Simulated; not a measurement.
The gradient vanishes at this geometry of TaH4.

```xyz
5

Ta     0.0000     0.0000     0.0000
H      0.0840     0.0000     1.7900
H      1.7156     0.0000    -0.5175
H     -0.8998     1.4130    -0.6363
H     -0.8998    -1.4130    -0.6363
```
Charge 0, spin multiplicity 2.

Q: Minimum or saddle, according to Hartree-Fock/def2-TZVP with def2 ECPs, unrestricted?

A: First-order saddle, 861i cm⁻¹. Modes (cm⁻¹): 861i, 533, 533, 540, 711, 1853, 1853, 1865, 1944. The lowest imaginary mode moves mainly H2, H3, H4, H5. Stepping along it and relaxing lowers the energy by 1.80 kJ/mol: the bonds are kept, in a shape that is four-coordinate with largest angles of 118° and 118° (that point against this one: another conformation or arrangement), and the point group is then D2d (minimum). At the final point <S²> = 0.76. Spin–orbit coupling is left out, which matters for heavy atoms. The multiplicity was held at 2; other spin states were not compared, and one may lie lower.
